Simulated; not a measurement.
Results of a calculation; reference values are marked as such.
Problem. The radon ion Rn14+, 72 electrons, occupied as [Xe] 4f14 5d4. Level of theory: Dirac Kohn-Sham, PBE, spin-unpolarised, spherical densities, point nucleus; open shells are shared between the two j in proportion to 2j + 1 (a radial shooting solver on a logarithmic mesh with Libxc functionals).

Spin-orbit splittings of the eigenvalues, e(l+1/2) - e(l-1/2), with zeta = 2 splitting/(2l+1) and mean radii in bohr:

shell  occ.  splitting (eV)  zeta (eV)  <r> j=l-1/2  <r> j=l+1/2
2p        6            2752       1835      0.05102      0.06045
3p        6           622.9      415.2       0.1532       0.1703
3d       10           130.4      52.16       0.1474       0.1526
4p        6           157.1      104.7       0.3557       0.3906
4d       10           29.36      11.75       0.3909       0.4017
4f       14           7.171      2.049       0.4000       0.4055
5p        6           36.84      24.56       0.7783       0.8450
5d        4           6.037      2.415       0.9312       0.9513
6p        0               ?          ?        1.475        1.569

Estimate the 6p splitting.

Solution. 12.22 eV (zeta = 8.147 eV).

Run time: the run behind this took 0.24 s (wall time) on one thread (processor not recorded).
